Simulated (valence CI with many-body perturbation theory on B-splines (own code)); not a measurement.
Values are calculated unless marked as measured or tabulated.
Hyperfine factors and g values of Es⁶⁶⁺

Level of theory: valence CI with perturbative core correlation (CI+MBPT): five valence electrons over a frozen Dirac-Fock core [Ar] 3d10, radial functions for each j: 9 s, 9 p, 8 d, 6 f, 3 g, 1 h, with the one-electron correlation potential Σ1 (screened to all orders), the two-electron term Σ2, the three-electron term Σ3, Breit, model QED; selected single and double excitations, second order for the rest (own B-spline code, finite nucleus).

The last digits are not significant, and no measured levels were compared; by estimate large intervals hold to a few tenths of a per cent, small ones and those within an open d or f shell to about a per cent. Among the levels kept, up to 540 cm⁻¹ of a level comes from second order outside the variational space, and about a tenth of that is noise between levels of different J, which matters for small intervals.

A/g_I is the dipole constant over the nuclear g factor μ/I (μ in nuclear magnetons, uniformly magnetised nucleus), B/Q the quadrupole constant per barn. Both hold the static response of the core; the bare values leave it out. Large factors of s and p1/2 electrons are usually good to 5 to 10 %; those of open d and f shells near neutrality can be off by tens of per cent, and small factors of p3/2, d and f electrons come from cancelling terms and can be off by a factor of two or in sign, in half-filled shells by more. B is blank for J = 1/2, where it vanishes, and for nearly pure S terms. Energies count from the lowest level.

Levels are named by their leading jj configuration (3d3/2^4 stands for four electrons in 3d with j = 3/2), which in mixed levels can hold well under half, so a name can repeat and another be missing. Letters in brackets count levels of one name in rising energy.

| Level | E (eV) | g | A/g_I (MHz) | A/g_I bare | B/Q (MHz/b) | B/Q bare |
| --- | --- | --- | --- | --- | --- | --- |
| (4s^2 4p1/2^2 4p3/2) J=3/2 | 0.00 | 1.333 | 182000 | 175000 | 399000 | 390000 |
| (4s^2 4p1/2^2 4d3/2) J=3/2 | 246.94 | 0.783 | 96400 | 97100 | 74200 | 73600 |
| (4s^2 4p1/2^2 4d5/2) J=5/2 | 350.38 | 1.194 | 37100 | 37700 | 59100 | 58300 |
| (4s^2 4p1/2 4p3/2^2) J=3/2 | 454.97 | 1.457 | -414000 | -407000 | 19200 | 18700 |
| (4s^2 4p1/2 4p3/2^2) J=5/2 | 462.74 | 1.189 | 783000 | 762000 | -1080 | -1030 |
| (4s^2 4p1/2 4p3/2^2) J=1/2 | 473.32 | 0.650 | 3180000 | 3100000 |  |  |
| (4s^2 4p1/2^2 4f5/2) J=5/2 | 618.63 | 0.846 | 17500 | 19600 | 8950 | 6890 |
| (4s 4p1/2^2 4p3/2^2) J=5/2 | 626.55 | 1.460 | 1810000 | 1760000 | 54700 | 53400 |
| (4s 4p1/2^2 4p3/2^2) J=1/2 | 649.88 | 2.022 | 8180000 | 7970000 |  |  |
| (4s^2 4p1/2^2 4f7/2) J=7/2 | 650.64 | 1.135 | 11800 | 13200 | 1920 | -1440 |
| (4s 4p1/2^2 4p3/2^2) J=3/2 | 651.72 | 1.177 | -1370000 | -1340000 | -37500 | -36700 |
| (4s^2 4p1/2 4p3/2 4d3/2) J=5/2 [a] | 700.04 | 0.959 | 585000 | 571000 | -37700 | -36300 |
| (4s^2 4p1/2 4p3/2 4d3/2) J=3/2 [a] | 701.50 | 0.892 | 551000 | 539000 | -239000 | -233000 |
| (4s^2 4p1/2 4p3/2 4d3/2) J=1/2 [a] | 701.51 | 0.190 | 1360000 | 1330000 |  |  |
| (4s^2 4p1/2 4p3/2 4d3/2) J=7/2 | 708.47 | 1.013 | 573000 | 559000 | 460000 | 450000 |
| (4s^2 4p1/2 4p3/2 4d3/2) J=5/2 [b] | 731.00 | 1.144 | -107000 | -105000 | 428000 | 418000 |
| (4s^2 4p1/2 4p3/2 4d3/2) J=3/2 [b] | 734.63 | 1.189 | 21700 | 20200 | 33300 | 31900 |
| (4s^2 4p1/2 4p3/2 4d3/2) J=1/2 [b] | 735.71 | 1.679 | 1240000 | 1200000 |  |  |
| (4s^2 4p1/2 4p3/2 4d5/2) J=7/2 [a] | 791.74 | 1.305 | -251000 | -245000 | 437000 | 427000 |
| (4s^2 4p1/2 4p3/2 4d5/2) J=9/2 | 800.85 | 1.179 | 434000 | 423000 | 452000 | 442000 |
| (4s^2 4p1/2 4p3/2 4d5/2) J=3/2 [a] | 802.52 | 1.326 | -566000 | -551000 | -160000 | -156000 |
| (4s^2 4p1/2 4p3/2 4d5/2) J=5/2 [a] | 805.44 | 1.108 | 631000 | 617000 | -292000 | -285000 |
| (4s^2 4p1/2 4p3/2 4d5/2) J=5/2 [b] | 819.54 | 1.291 | -287000 | -280000 | -2080 | -1690 |
| (4s^2 4p1/2 4p3/2 4d5/2) J=7/2 [b] | 822.03 | 1.133 | 520000 | 508000 | -29800 | -28600 |
| (4s^2 4p1/2 4p3/2 4d5/2) J=3/2 [b] | 825.95 | 0.936 | 995000 | 974000 | 40500 | 39700 |
| (4s^2 4p1/2 4p3/2 4d5/2) J=1/2 | 827.93 | 1.215 | -1050000 | -1020000 |  |  |
| (4s 4p1/2^2 4p3/2 4d3/2) J=5/2 [a] | 870.36 | 1.244 | 1370000 | 1340000 | 133000 | 130000 |
| (4s 4p1/2^2 4p3/2 4d3/2) J=3/2 [a] | 871.23 | 1.252 | 702000 | 683000 | 4780 | 4060 |
| (4s 4p1/2^2 4p3/2 4d3/2) J=1/2 [a] | 871.77 | 2.306 | 4430000 | 4320000 |  |  |
| (4s 4p1/2^2 4p3/2 4d3/2) J=7/2 | 878.67 | 1.224 | 1320000 | 1290000 | 451000 | 441000 |
| (4s 4p1/2^2 4p3/2 4d3/2) J=3/2 [b] | 892.66 | 1.004 | 662000 | 646000 | -216000 | -210000 |
| (4s 4p1/2^2 4p3/2 4d3/2) J=5/2 [b] | 900.28 | 0.924 | -600000 | -584000 | 274000 | 268000 |
| (4s 4p1/2^2 4p3/2 4d3/2) J=1/2 [b] | 901.18 | 0.543 | 1360000 | 1330000 |  |  |
| (4s^2 4p3/2^3) J=3/2 | 929.62 | 1.314 | 186000 | 179000 | -418000 | -409000 |
| (4s^2 4p1/2 4d3/2^2) J=5/2 | 953.13 | 0.758 | 678000 | 664000 | 29200 | 28500 |
| (4s 4p1/2^2 4p3/2 4d5/2) J=9/2 | 960.22 | 1.334 | 1020000 | 993000 | 455000 | 444000 |
| (4s 4p1/2^2 4p3/2 4d5/2) J=5/2 [a] | 974.74 | 1.367 | 1610000 | 1580000 | -230000 | -225000 |
| (4s^2 4p1/2 4d3/2^2) J=1/2 | 981.00 | 0.643 | 3170000 | 3090000 |  |  |
| (4s 4p1/2^2 4p3/2 4d5/2) J=7/2 [a] | 982.01 | 1.258 | 516000 | 504000 | 245000 | 240000 |
| (4s 4p1/2^2 4p3/2 4d5/2) J=3/2 [a] | 983.30 | 1.074 | -914000 | -889000 | -190000 | -186000 |

Cost: the run behind this took 3.9 min of wall time on one thread of Intel Xeon Platinum 8488C (Sapphire Rapids). The host was shared, so the time is rough.
